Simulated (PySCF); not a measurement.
In(H)(F)2(OMe2) (C₂H₇F₂InO), SMILES O(C)C.[F][InH][F] (of its parts, which are bonded in the computed structure), neutral, multiplicity 1.

The structure is a stationary point at PBE0-D3(BJ)/def2-SVP. The def2 effective core potentials stand for the cores of In; spin–orbit coupling is left out.

Method: PySCF with PBE0-D3(BJ)/def2-SVP.

Frequencies are harmonic and unscaled.

| mode | ν (cm⁻¹) | IR (km/mol) | moving atoms (share of kinetic energy) |
|---|---|---|---|
| 1 | 31 | 2.5 | C 44 %, F 30 %, H 25 % |
| 2 | 81 | 8.4 | F 47 %, H 25 %, C 23 % |
| 3 | 137 | 17.5 | F 79 %, In 10 % |
| 4 | 147 | 5.3 | F 50 %, H 27 %, O 10 %, C 8 % |
| 5 | 164 | 24.6 | F 43 %, H 22 %, In 20 %, C 11 % |
| 6 | 188 | 1.1 | C 37 %, H 37 %, O 17 % |
| 7 | 202 | 4.8 | H 78 % |
| 8 | 220 | 2.5 | H 36 %, C 34 %, O 15 %, In 13 % |
| 9 | 295 | 18.2 | O 50 %, H 40 % |
| 10 | 424 | 107.2 | H 91 % |
| 11 | 433 | 110.9 | H 66 %, C 16 %, O 12 % |
| 12 | 452 | 22.9 | H 64 %, C 18 %, O 17 % |
| 13 | 586 | 34.5 | F 88 %, In 11 % |
| 14 | 595 | 41.1 | F 82 %, In 15 % |
| 15 | 954 | 84.3 | C 55 %, O 25 %, H 19 % |
| 16 | 1126 | 54.0 | H 51 %, C 33 %, O 16 % |
| 17 | 1159 | 0.1 | H 81 %, C 19 % |
| 18 | 1193 | 25.4 | H 63 %, C 21 %, O 16 % |
| 19 | 1213 | 63.1 | H 41 %, O 31 %, C 28 % |
| 20 | 1280 | 4.7 | H 59 %, C 24 %, O 16 % |
| 21 | 1445 | 1.0 | H 90 % |
| 22 | 1454 | 13.4 | H 96 % |
| 23 | 1466 | 15.7 | H 95 % |
| 24 | 1469 | 12.9 | H 96 % |
| 25 | 1483 | 6.2 | H 87 %, C 12 % |
| 26 | 1488 | 13.8 | H 97 % |
| 27 | 1884 | 80.7 | H 99 % |
| 28 | 3044 | 30.0 | H 97 % |
| 29 | 3050 | 35.3 | H 97 % |
| 30 | 3143 | 25.1 | H 90 %, C 10 % |
| 31 | 3156 | 5.3 | H 90 %, C 10 % |
| 32 | 3181 | 6.7 | H 90 %, C 10 % |
| 33 | 3204 | 3.8 | H 90 %, C 10 % |
